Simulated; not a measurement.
Harmonic frequencies (cm⁻¹) at PBE0-D4/def2-TZVP from the program: 137, 184, 220, 251, 336, 420, 561, 628, 701, 902, 2710, 3965.

Each molecule was computed in one conformer, which needn't be the lowest.

Q: Which molecule is it?
A. `[CH3][Al]([I])[I]`
B. `[OH][Al]([SH])[Cl]`
C. `N#[C][AlH2]`
D. `O=C=[N][AlH2]`

A: B.

Wall times of runs on species here: PBE0-D4/def2-TZVP vibrational analysis (4 runs), 50 s to 1.7 min each. They ran on 2 to 4 threads of AMD EPYC 7R13 (where recorded). Some shared hosts; development build.
